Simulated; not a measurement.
Results of a calculation; reference values are marked as such.
All-electron atom: Zr4+ in [Ar] 3d8 4s2 4p6 5s2 (not the ground configuration).

Level of theory: scalar-relativistic Kohn-Sham, BLYP, spin-polarised, spherical densities, point nucleus; open shells are filled with parallel spins first (spin-orbit coupling, left out, can overturn this in heavy ions) (a radial shooting solver on a logarithmic mesh with Libxc functionals).

Energy parts (hartree):
| part | energy |
|---|---|
| total | -3581.08194 |
| kinetic | 3683.25599 |
| electron-nucleus | -8510.57865 |
| Hartree | 1356.79742 |
| exchange-correlation | -110.55670 |

Orbitals (lengths in bohr, moments of r in powers of bohr; <r^-3> diverges for s and p1/2; r(max) is where P^2 peaks; r(90%) holds 90 % of the orbital's charge):
orbital  occ.  eigenvalue (hartree)  r(90%)  <r^-3>   r(max)     <r^2>
1s up       1             -659.1505  0.0664       -  0.02414  0.001853
1s down     1             -659.1494  0.0664       -  0.02414  0.001853
2s up       1             -94.93966   0.251       -   0.1370   0.03115
2s down     1             -94.82665   0.251       -   0.1369   0.03111
2p up       3             -85.10716   0.231    2153   0.1095   0.02454
2p down     3             -85.02193   0.231    2156   0.1094   0.02450
3s up       1             -18.42093   0.665       -   0.4043    0.2323
3s down     1             -18.27111   0.666       -   0.4046    0.2332
3p up       3             -15.21727   0.681   365.5   0.3971    0.2368
3p down     3             -15.06703   0.683   362.9   0.3976    0.2380
3d up       5             -10.03636   0.688   48.78   0.3387    0.2236
3d down     3              -9.87005   0.692   48.45   0.3396    0.2260
4s up       1              -4.27321    1.60       -    1.012     1.383
4s down     1              -4.25079    1.60       -    1.016     1.393
4p up       3              -3.34967    1.75   62.25    1.080     1.635
4p down     3              -3.33105    1.76   61.52    1.084     1.649
4d up       0              -1.98465    2.19   6.037    1.247     2.436
4d down     0              -1.97150    2.20   5.980    1.255     2.465
5s up       1              -1.45872    3.49       -    2.326     6.811
5s down     1              -1.45400    3.50       -    2.333     6.850
5p up       0              -1.19725    3.92   13.23    2.594     8.516
5p down     0              -1.19339    3.93   13.11    2.603     8.568
4f up       0              -0.83728    3.79  0.2893    1.991     6.871
4f down     0              -0.83561    3.80  0.2815    2.002     6.927
6s up       0              -0.71344    6.31       -    4.537     22.97
6s down     0              -0.71171    6.32       -    4.547     23.06

The highest occupied level is 5s down at -39.565 eV. The configuration is held as typed, so some empty levels lie below it. Spin moment in Bohr magnetons: 2. The density falls to 0.001 e/bohr^3 at r = 3.89 bohr. Summed over all electrons, <r^2> = 30.19 bohr^2, which gives a Langevin (diamagnetic) susceptibility term of -23.9 x 10^-6 cm^3/mol.

Time and hardware: the calculation behind this took 0.24 s on one thread (processor not recorded).
